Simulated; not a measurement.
Results of a calculation; reference values are marked as such.
Ionisation ladder of seaborgium, from Sg I to Sg XV. Each ion is in the ground configuration listed by NIST, and IE = E(next ion) - E(this ion). Code: a radial shooting solver on a logarithmic mesh with Libxc functionals. Model: scalar-relativistic Kohn-Sham, PBEsol, spin-polarised, spherical densities, finite nucleus; open shells are filled with parallel spins first (spin-orbit coupling, left out, can overturn this in heavy ions); Fermi nuclear charge, rms radius 5.97 fm (estimated from 0.836 A^(1/3) + 0.57 fm).

| species | configuration | E (hartree) | IE, Delta-SCF (eV) | -e(HOMO) (eV) | HOMO | <r> HOMO (bohr) | IE, NIST (eV) | kind | error (eV) |
|---|---|---|---|---|---|---|---|---|---|
| Sg I | [Rn] 5f14 6d4 7s2 | -40445.3730 | 8.397 | 4.419 | 6d up | 2.32 | 7.8 | semi-emp. | +0.597 |
| Sg II | [Rn] 5f14 6d3 7s2 | -40445.0644 | 16.632 | 12.617 | 6d up | 2.14 | 17.1 | semi-emp. | -0.468 |
| Sg III | [Rn] 5f14 6d3 7s1 | -40444.4532 | 26.693 | 21.208 | 6d up | 2.05 | 25.8 | semi-emp. | +0.893 |
| Sg IV | [Rn] 5f14 6d3 | -40443.4722 | 35.461 | 30.096 | 6d up | 1.97 | 35.5 | semi-emp. | -0.039 |
| Sg V | [Rn] 5f14 6d2 | -40442.1691 | 46.659 | 40.973 | 6d up | 1.88 | 47.2 | semi-emp. | -0.541 |
| Sg VI | [Rn] 5f14 6d1 | -40440.4544 | 58.417 | 52.482 | 6d up | 1.80 | 59.3 | semi-emp. | -0.883 |
| Sg VII | [Rn] 5f14 | -40438.3076 | 109.76 | 99.038 | 5f | 0.850 | 109 | theory | +0.8 |
| Sg VIII | [Rn] 5f13 | -40434.2740 | 131.74 | 120.56 | 5f down | 0.833 | 122 | theory | +9.7 |
| Sg IX | [Rn] 5f12 | -40429.4327 | 154.58 | 142.99 | 5f down | 0.817 | 152 | theory | +2.6 |
| Sg X | [Rn] 5f11 | -40423.7519 | 178.24 | 163.63 | 6p down | 1.23 | 170 | theory | +8.2 |
| Sg XI | [Rn] 5f10 | -40417.2017 | 202.65 | 183.49 | 6p down | 1.21 | 200 | theory | +2.6 |
| Sg XII | [Rn] 5f9 | -40409.7545 | 227.77 | 203.90 | 6p down | 1.19 | 224 | theory | +3.8 |
| Sg XIII | [Rn] 5f8 | -40401.3842 | 253.55 | 224.82 | 6p down | 1.17 | 251 | theory | +2.6 |
| Sg XIV | [Rn] 5f7 | -40392.0663 | 286.53 | 246.24 | 6p down | 1.15 | 285 | theory | +1.5 |
| Sg XV | [Rn] 5f6 | -40381.5365 | 314.06 | 268.70 | 6p down | 1.13 | 306 | theory | +8.1 |

Reference values: NIST Atomic Spectra Database (exp. = measured, semi-emp. = semi-empirical, theory = theoretical value adopted there). The ionisation energy per charge of the ion left behind rises most, in proportion, at Sg VII ([Rn] 5f14), from 9.736 to 15.680 eV. Against the entries that are not theoretical the mean signed error is +0.9 % and the largest +7.7 %. Open shells are spherical and high-spin; term and fine-structure splittings are not resolved. Spin-orbit splitting is averaged out at the scalar-relativistic level.

Cost: 16 timed runs behind this needed 0.44 to 0.53 s of wall time each (median 0.47 s), on one thread (processor not recorded).
